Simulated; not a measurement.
One composition, many first guesses: [Al(OH)3]+. Multiplicity 2 throughout.

Atoms are numbered as in this geometry, which each start damages in one way:

```xyz
7

Al     0.0029    -0.0065     0.0011
O     -1.0792    -1.2648     0.0816
H     -1.9293    -1.4237    -0.3042
O     -0.3465     1.3229    -0.9269
H      0.0865     2.1373    -1.1466
O      1.4246    -0.0769     0.8504
H      1.8411    -0.6882     1.4446
```
Charge +1, spin multiplicity 2.

The numbers are results of PBE0/def2-TZVP, unrestricted, not measurements.

```csv
,start,first stationary point,final structure,point group,ΔE (kcal/mol)
A,bond Al1-O6 stretched by 0.9 A,minimum,same bonds,C1,0.0
B,all coordinates scaled by 1.25,minimum,same bonds,C1,0.0
C,all coordinates scaled by 0.88,minimum,same bonds,C1,0.0
D,bond O4-H5 stretched by 0.5 A,minimum,same bonds,C1,0.0
```

ΔE is the electronic energy of the final structure above the lowest one found. Bonds are judged by distance (1.2 times the sum of covalent radii, 1.32 for bridging hydrogen, 1.5 where pieces are held stiffly; atoms across a flat four-ring of two O, N, S or halogen bridges, and doubly bridged s-block atoms, are not joined). These are local relaxations, not a global search.
